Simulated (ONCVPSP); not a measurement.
# Po (Z = 84), ONCV: configuration errors across variants

Po (Z = 84), optimised norm-conserving Vanderbilt (ONCV), made with ONCVPSP 4.0.1 (PW91, fully relativistic). Core [Kr] 4d10 4f14, reference 5s2 5p6 5d10 6s2 6p4. Waves: 5s+6s: rc 1.45 bohr, ncon 4, nbas 8, qcut 10.5 1/bohr, 2 projectors; 5p+6p: rc 1.65 bohr, ncon 4, nbas 8, qcut 7.2 1/bohr, 2 projectors; 5d: rc 1.20 bohr, ncon 3, nbas 7, qcut 8.3 1/bohr, 3 projectors, debl 3.9 Ha. Local part: polynomial inside 0.95 bohr (lpopt 5, dvloc0 0 Ha). Core correction: none.

Open shells are filled in proportion to 2j + 1.

All-electron excitation energies from the reference (eV): (1) 5s2 5p6 5d10 6s2 6p3 9.447; (2) 5s2 5p6 5d10 6s2 6p2 26.721; (3) 5s2 5p6 5d10 6s2 6p1 52.560; (4) 5s2 5p6 5d10 6s0 6p6 22.692.

Errors AE − PS in meV (a dash: test not solved or not reliable):

| change | (1) | (2) | (3) | (4) | bound ghosts | GHOST(+) flags above zero |
| --- | --- | --- | --- | --- | --- | --- |
| base | +0.2 | +0.1 | -1.1 | -1.2 | none | s |
| d: qcut 5.3 | +0.2 | -0.1 | -1.8 | -1.4 | none | s, d5/2, d3/2 |
| d: qcut 6 | +0.2 | 0.0 | -1.5 | -1.3 | none | s |
| d: qcut 6.8 | +0.2 | +0.1 | -1.3 | -1.2 | none | s |
| d: qcut 8 | +0.2 | +0.1 | -1.1 | -1.2 | none | s |
| d: qcut 8.9 | +0.2 | +0.1 | -1.1 | -1.2 | none | s |
| d: qcut 9.8 | +0.2 | +0.1 | -1.1 | -1.2 | none | s |
| d: qcut 10.3 | +0.2 | +0.1 | -1.2 | -1.2 | none | s |
| d: qcut 11.3 | +0.2 | +0.1 | -1.2 | -1.2 | none | s |

Problem. Give the same row for: d: qcut 12.7.

Solution. +0.2, +0.1, -1.3, -1.2; bound ghosts: none; GHOST(+) flags above zero: s.

Cost: 9 timed runs behind this took 8.3 to 8.8 s of wall time each (median 8.6 s), on one thread (processor not recorded).
